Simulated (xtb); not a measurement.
xtb input (GFN1-xTB):

```bash
xtb mol.xyz --gfn 1 --sp --chrg 0 --uhf 1
```
mol.xyz:
```
13

C     -2.37947966     0.62039422     0.47867800
C     -1.04680415     0.22331405     0.04667437
C      0.03519302     0.37051156     1.10161967
C      1.42988444    -0.01733315     0.65585634
Cl     2.02579702     1.04823905    -0.68027822
Cl    -1.14802285    -1.60461947    -0.44972021
H     -3.14188016     0.85250001    -0.25027647
H     -2.67357616     0.50256658     1.51299921
H     -0.75439638     0.68977148    -0.88969999
H     -0.22742377    -0.24091218     1.96995819
H      0.03764626     1.41441437     1.42710545
H      1.46240865    -1.03333443     0.27408625
H      2.14229847     0.09214127     1.46883021
```

Output:

```
           -------------------------------------------------
          |                Calculation Setup                |
           -------------------------------------------------

           -------------------------------------------------
          |                 G F N 1 - x T B                 |
           -------------------------------------------------

        Reference                      10.1021/acs.jctc.7b00118
      * Hamiltonian:
        H0-scaling (s, p, d)           1.850000    2.250000    2.000000
        zeta-weighting                 0.000000
      * Dispersion:
        s8                             2.400000
        a1                             0.630000
        a2                             5.000000
        s9                             0.000000
      * Repulsion:
        kExp                           1.500000
        rExp                           1.000000
      * Coulomb:
        alpha                          2.000000
        third order                    atomic
        anisotropic                    false
      * Halogen bond correction:
        rad-scale                      1.300000
        damping                        0.440000

          ...................................................
          :                      SETUP                      :
          :.................................................:
          :  # basis functions                  50          :
          :  # atomic orbitals                  48          :
          :  # shells                           28          :
          :  # electrons                        37          :
          :  # halogen bonds                     0          :
          :  max. iterations                   250          :
          :  Hamiltonian                  GFN1-xTB          :
          :  restarted?                      false          :
          :  GBSA solvation                  false          :
          :  PC potential                    false          :
          :  electronic temp.          300.0000000     K    :
          :  accuracy                    1.0000000          :
          :  -> integral cutoff          0.2500000E+02      :
          :  -> integral neglect         0.1000000E-07      :
          :  -> SCF convergence          0.1000000E-05 Eh   :
          :  -> wf. convergence          0.2000000E-04 e    :
          :  Broyden damping             0.4000000          :
          :  net charge                          0          :
          :  unpaired electrons                  1          :
          ...................................................

 iter      E             dE          RMSdq      gap      omega  full diag
   1    -20.7886140 -0.207886E+02  0.732E+00    4.53       0.0  T
   2    -20.8244563 -0.358423E-01  0.452E+00    4.36       1.0  T
   3    -20.8247730 -0.316715E-03  0.652E-01    4.52       1.0  T
   4    -20.8252905 -0.517453E-03  0.642E-02    4.42       1.0  T
   5    -20.8253033 -0.128329E-04  0.215E-02    4.42       1.3  T
   6    -20.8253046 -0.131338E-05  0.251E-03    4.42      11.0  T
   7    -20.8253046 -0.233009E-07  0.359E-04    4.42      77.3  T
   8    -20.8253046 -0.733301E-09  0.107E-04    4.42     259.3  T
   9    -20.8253046 -0.277680E-10  0.273E-05    4.42    1017.3  T

   *** convergence criteria satisfied after 9 iterations ***

         #    Occupation            Energy/Eh            Energy/eV
      -------------------------------------------------------------
         1        2.0000           -0.9057378             -24.6464
       ...           ...                  ...                  ...
        13        2.0000           -0.5108893             -13.9020
        14        2.0000           -0.5008754             -13.6295
        15        2.0000           -0.4632163             -12.6048
        16        2.0000           -0.4608057             -12.5392
        17        2.0000           -0.4575659             -12.4510
        18        2.0000           -0.4548680             -12.3776
        19        1.0000           -0.3825718             -10.4103 (HOMO)
        20                         -0.2201621              -5.9909 (LUMO)
        21                         -0.2141962              -5.8286
        22                         -0.1338297              -3.6417
        23                         -0.1230038              -3.3471
        24                         -0.1157236              -3.1490
       ...                                ...                  ...
        48                          0.4195130              11.4155
      -------------------------------------------------------------
                  HL-Gap            0.1624098 Eh            4.4194 eV
             Fermi-level           -0.3600434 Eh           -9.7973 eV

 SCC (total)                   0 d,  0 h,  0 min,  0.013 sec
 SCC setup                      ...        0 min,  0.000 sec (  0.881%)
 Dispersion                     ...        0 min,  0.000 sec (  0.368%)
 classical contributions        ...        0 min,  0.000 sec (  0.213%)
 integral evaluation            ...        0 min,  0.003 sec ( 25.403%)
 iterations                     ...        0 min,  0.003 sec ( 24.357%)
 molecular gradient             ...        0 min,  0.006 sec ( 47.382%)
 printout                       ...        0 min,  0.000 sec (  1.278%)

         :::::::::::::::::::::::::::::::::::::::::::::::::::::
         ::                     SUMMARY                     ::
         :::::::::::::::::::::::::::::::::::::::::::::::::::::
         :: total energy             -20.657410157243 Eh    ::
         :: gradient norm              0.027150801920 Eh/a0 ::
         :: HOMO-LUMO gap              4.419395176450 eV    ::
         ::.................................................::
         :: SCC energy               -20.825304638697 Eh    ::
         :: -> electrostatic           0.007631128397 Eh    ::
         :: repulsion energy           0.173624644352 Eh    ::
         :: dispersion energy         -0.005730162898 Eh    ::
         :: halogen bond corr.         0.000000000000 Eh    ::
         :: add. restraining           0.000000000000 Eh    ::
         :: total charge               0.000000000000 e     ::
         :::::::::::::::::::::::::::::::::::::::::::::::::::::

           -------------------------------------------------
          |                Property Printout                |
           -------------------------------------------------

    * Orbital Energies and Occupations

         #    Occupation            Energy/Eh            Energy/eV
      -------------------------------------------------------------
         1        2.0000           -0.9057378             -24.6464
       ...           ...                  ...                  ...
         7        2.0000           -0.5888765             -16.0241
         8        2.0000           -0.5719060             -15.5624
         9        2.0000           -0.5655273             -15.3888
        10        2.0000           -0.5438637             -14.7993
        11        2.0000           -0.5306120             -14.4387
        12        2.0000           -0.5204625             -14.1625
        13        2.0000           -0.5108893             -13.9020
        14        2.0000           -0.5008754             -13.6295
        15        2.0000           -0.4632163             -12.6048
        16        2.0000           -0.4608057             -12.5392
        17        2.0000           -0.4575659             -12.4510
        18        2.0000           -0.4548680             -12.3776
        19        1.0000           -0.3825718             -10.4103 (HOMO)
        20                         -0.2201621              -5.9909 (LUMO)
        21                         -0.2141962              -5.8286
Note: The following floating-point exceptions are signalling: IEEE_DENORMAL
normal termination of xtb
        22                         -0.1338297              -3.6417
        23                         -0.1230038              -3.3471
        24                         -0.1157236              -3.1490
        25                         -0.0990644              -2.6957
        26                         -0.0827108              -2.2507
        27                         -0.0759649              -2.0671
        28                         -0.0705859              -1.9207
        29                         -0.0411308              -1.1192
        30                         -0.0363660              -0.9896
       ...                                ...                  ...
        48                          0.4195130              11.4155
      -------------------------------------------------------------
                  HL-Gap            0.1624098 Eh            4.4194 eV
             Fermi-level           -0.3600434 Eh           -9.7973 eV

  Mulliken/CM5 charges         n(s)   n(p)   n(d)
     1C    -0.07848 -0.18157   1.078  3.000  0.000
     2C     0.10253  0.04008   1.077  2.821  0.000
     3C    -0.05721 -0.16293   1.035  3.022  0.000
     4C     0.06908 -0.03557   1.046  2.885  0.000
     5Cl   -0.16543 -0.17528   1.954  5.227 -0.015
     6Cl   -0.17936 -0.18633   1.968  5.222 -0.011
     7H     0.05015  0.10277   0.950  0.000  0.000
     8H     0.04395  0.09696   0.956  0.000  0.000
     9H     0.04349  0.10447   0.957  0.000  0.000
    10H     0.04489  0.10126   0.955  0.000  0.000
    11H     0.04420  0.10078   0.956  0.000  0.000
    12H     0.04221  0.09973   0.958  0.000  0.000
    13H     0.04000  0.09564   0.960  0.000  0.000

Wiberg/Mayer (AO) data.
largest (>0.10) Wiberg bond orders for each atom

 ---------------------------------------------------------------------------
     #   Z sym  total        # sym  WBO       # sym  WBO       # sym  WBO
 ---------------------------------------------------------------------------
     1   6 C    3.334 --     2 C    1.176     8 H    0.985     7 H    0.984
                             6 Cl   0.155
     2   6 C    3.945 --     1 C    1.176     3 C    1.007     9 H    0.970
                             6 Cl   0.776
     3   6 C    3.996 --     4 C    1.022     2 C    1.007    10 H    0.967
                            11 H    0.967
     4   6 C    3.947 --     3 C    1.022    13 H    0.988    12 H    0.985
                             5 Cl   0.933
     5  17 Cl   1.007 --     4 C    0.933
     6  17 Cl   1.000 --     2 C    0.776     1 C    0.155
     7   1 H    1.004 --     1 C    0.984
     8   1 H    1.003 --     1 C    0.985
     9   1 H    1.029 --     2 C    0.970
    10   1 H    1.009 --     3 C    0.967
    11   1 H    1.011 --     3 C    0.967
    12   1 H    1.026 --     4 C    0.985
    13   1 H    1.015 --     4 C    0.988
 ---------------------------------------------------------------------------

Topologies differ in total number of bonds
Writing topology from bond orders to xtbtopo.mol

 dipole moment from electron density (au)
     X       Y       Z
  -0.2456   0.3273   0.8557  total (Debye):    2.411

           -------------------------------------------------
          | TOTAL ENERGY              -20.657410157243 Eh   |
          | GRADIENT NORM               0.027150801920 Eh/α |
          | HOMO-LUMO GAP               4.419395176450 eV   |
           -------------------------------------------------

------------------------------------------------------------------------
------------------------------------------------------------------------
 total:
 SCF:
```
